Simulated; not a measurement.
`C/C(Cl)=[CH]\[AlH2]` + `[SiH3][AlH][SH]` → `[AlH2][S][AlH][SiH3]` + `C=C(C)Cl`  (ligand exchange at the Al–C bond)

Computed with an electronic-structure code on PBE0-D4/def2-TZVP structures; ΔE is electronic, products minus reactants. CCSD(T)/CBS is the MP2 limit (def2-TZVPP, def2-QZVPP) plus CCSD(T) − MP2 in def2-TZVPP, frozen cores. Functionals use def2-TZVPP. B3LYP here is the variant with VWN-RPA as its local correlation; programs differ in this. Each species was taken in one conformer, which may not be the lowest. Close contacts that the SMILES don't draw, and that count in the energies: H···Al 2.01 Å in `[AlH2][S][AlH][SiH3]`.

**Question.** Is it downhill or uphill in electronic energy at CCSD(T)/CBS, and by how much? (An estimate is asked.)

**Answer.** The program gave: Downhill: ΔE = -114.1 kJ/mol.

**Question.** What do these levels give: PBE-D4, PBE0-D4, B3LYP-D4, B2PLYP, PBE, r2SCAN, PBE0, HF/def2-TZVPP, HF/def2-QZVPP, MP2/def2-QZVPP, HF/CBS(def2), MP2/CBS(def2)? (An estimate is asked.)

**Answer.** The program gave: PBE-D4 -113.9, PBE0-D4 -118.1, B3LYP-D4 -103.2, B2PLYP -102.6, PBE -109.9, r2SCAN -115.9, PBE0 -114.8, HF/def2-TZVPP -94.9, HF/def2-QZVPP -94.8, MP2/def2-QZVPP -114.8, HF/CBS(def2) -94.7, MP2/CBS(def2) -116.7 kJ/mol.

Largest T1 diagnostic among the species: 0.013.

From PBE to PBE0 (25 % exact exchange), in def2-TZVPP and without D4, ΔE moves by −4.8 kJ/mol. In def2-TZVPP, CCSD(T) changes the Hartree–Fock value by −15.0 kJ/mol (the triples alone add −2.7 kJ/mol) and MP2 changes it by −17.6 kJ/mol.

Wall-clock times of runs on species here (8 to 11 atoms): PBE-D4/def2-TZVPP single point (4 runs), 1.3 to 6 s each; B3LYP-D4/def2-TZVPP single point (4 runs), 2 to 13 s each; PBE0-D4/def2-TZVP relaxation (4 runs), 12 s to 2.3 min each; CCSD(T)/def2-TZVPP single point (4 runs), 26 s to 10 min each. They ran on 2 to 4 threads of Arm Neoverse V1 or Arm Neoverse V2. The hosts were shared, and the program was a development build.
